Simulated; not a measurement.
Species: Es. Configuration: [Hg] 5f11 6p4 7s2 7p2 (not the ground configuration). Method: scalar-relativistic Kohn-Sham, PBEsol, spin-polarised, spherical densities, finite nucleus; open shells are filled with parallel spins first (spin-orbit coupling, left out, can overturn this in heavy ions); Fermi nuclear charge, rms radius 5.85 fm (estimated from 0.836 A^(1/3) + 0.57 fm); computed with a radial shooting solver on a logarithmic mesh with Libxc functionals.

Normalised radial functions P(r) = r R(r), r in bohr:

```
   r/bohr * 6p down, o 6d down (the largest magnitude, 0.914, reaches the edge; | marks zero, & curves that meet)
0.0005084                             &
0.0007058                             &
0.0009797                             &
 0.001349                             &
 0.001873                             &
   0.0026                             &
 0.003609                             o*
 0.004971                             o*
   0.0069                             o *
 0.009579                             o *
   0.0133                             o   *
  0.01831                             |o   *
  0.02542                             |o   *
  0.03529                             | o *
  0.04899                             |* o
  0.06746                         *   |   o
  0.09365                      *      |   o
     0.13                         *   |o
   0.1805                         o   |    *
   0.2485                       o     |         *
    0.345                            o*
   0.4789                *            |     o
   0.6648                    *        |       o
   0.9229                             o           *
    1.271                 o           |                          *
    1.764          o                  |                       *
    2.449          o                  |           *
      3.4                o            |   *
    4.682                      o      |*
      6.5                           o *
    9.023                             &
    12.53                             &
```

6p down: eigenvalue -32.742 eV, 4 radial nodes at r = 0.0539, 0.153, 0.348, 0.773 bohr, <r> = 1.59 bohr, 90 % of the charge inside 2.29 bohr. 6d down (empty): eigenvalue -5.122 eV, 3 radial nodes at r = 0.140, 0.367, 0.920 bohr, <r> = 2.59 bohr, 90 % of the charge inside 3.99 bohr.

Run time: the run behind this took 0.51 s on one thread (processor not recorded).
